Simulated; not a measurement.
C8H16 can be A, `C[C@@H]1CCCC[C@@H]1C`, or B, `C[C@@H]1CCC[C@H](C)C1`.

Computed with an electronic-structure code on PBE0-D4/def2-TZVP structures; ΔE is electronic, products minus reactants. CCSD(T)/CBS adds triple-zeta CCSD(T) − MP2 to the extrapolated MP2 energy (def2 sets, frozen cores). DFT in def2-TZVPP. B3LYP here is the variant with VWN-RPA as its local correlation; programs differ in this.

A:

```xyz
24

C    -1.675   -0.183   -1.024
C    -0.526   -0.907   -0.331
C    -0.751   -1.010    1.178
C    -0.600    0.329    1.887
C     0.761    0.947    1.600
C     1.013    1.058    0.103
C     0.853   -0.284   -0.606
C     1.171   -0.173   -2.087
H    -1.742    0.868   -0.733
H    -1.575   -0.216   -2.110
H    -2.628   -0.653   -0.768
H    -0.502   -1.928   -0.733
H    -0.019   -1.713    1.596
H    -1.740   -1.437    1.377
H    -0.737    0.197    2.965
H    -1.389    1.016    1.561
H     1.541    0.318    2.047
H     0.844    1.929    2.074
H     2.019    1.448   -0.083
H     0.320    1.788   -0.335
H     1.588   -0.970   -0.159
H     0.539    0.573   -2.578
H     2.210    0.131   -2.239
H     1.023   -1.127   -2.601
```

B:

Z-matrix (Å, degrees):
```
C
C 1 1.519
H 1 1.093 2 111.4
H 1 1.095 2 110.7 3 119.7
H 1 1.093 2 111.4 3 -120.6
C 2 1.524 1 111.5 3 178.5
C 2 1.524 1 111.6 3 -57.9
H 2 1.100 1 108.2 3 60.3
C 6 1.524 2 113.0 1 179.5
H 6 1.100 2 108.8 1 58.5
H 6 1.096 2 109.9 1 -57.4
C 7 1.521 2 112.0 1 -178.9
H 7 1.095 2 109.9 1 58.0
H 7 1.099 2 108.6 1 -58.0
C 9 1.524 6 110.1 2 -55.0
C 9 1.519 6 111.5 2 -179.5
H 9 1.100 6 107.6 2 62.0
H 12 1.094 7 110.3 2 177.9
H 12 1.097 7 109.2 2 -65.5
H 15 1.099 9 108.6 6 -66.4
H 15 1.095 9 109.9 6 177.5
H 16 1.093 9 111.4 6 -57.8
H 16 1.095 9 110.7 6 61.9
H 16 1.093 9 111.4 6 -178.4
```

Problem. Which isomer does CCSD(T)/CBS put lower? Give the gap. (Estimate.)

Solution. Computed: B, by 10.5 kJ/mol.

Problem. Give E(B) − E(A) in kJ/mol with B3LYP, r2SCAN-D4, CCSD(T)/def2-TZVPP, B2PLYP, HF/def2-TZVPP, MP2/def2-TZVPP, B3LYP-D4. (An estimate is asked.)

Solution. Computed: B3LYP -15.1, r2SCAN-D4 -11.8, CCSD(T)/def2-TZVPP -10.0, B2PLYP -13.1, HF/def2-TZVPP -17.1, MP2/def2-TZVPP -9.7, B3LYP-D4 -10.3. None reverses the order clearly.

Largest T1 diagnostic: 0.009.

The D4 term adds +4.8 kJ/mol with B3LYP and +2.7 kJ/mol with PBE0; it sums over pairs of atoms, weighted by their polarisabilities, and B3LYP, whose exchange is more repulsive, gets the larger term. In def2-TZVPP, CCSD(T) changes the Hartree–Fock value by +7.1 kJ/mol (the triples alone add +0.9 kJ/mol) and MP2 changes it by +7.4 kJ/mol.

Wall-clock times of runs on species here (24 atoms): r2SCAN-D4/def2-TZVPP single point (2 runs), 4.1 s each; PBE0-D4/def2-TZVPP single point (2 runs), 4 to 4.7 s each; B3LYP-D4/def2-TZVPP single point (2 runs), 5.5 to 7.5 s each; PBE0-D4/def2-TZVP relaxation (2 runs), 9.5 to 11 s each; CCSD(T)/def2-TZVPP single point (2 runs), 27 to 30 s each. They ran on one NVIDIA H100 GPU, with 4 threads of AMD EPYC 7R13. The hosts and some GPUs were shared with other jobs. The program was a development build.
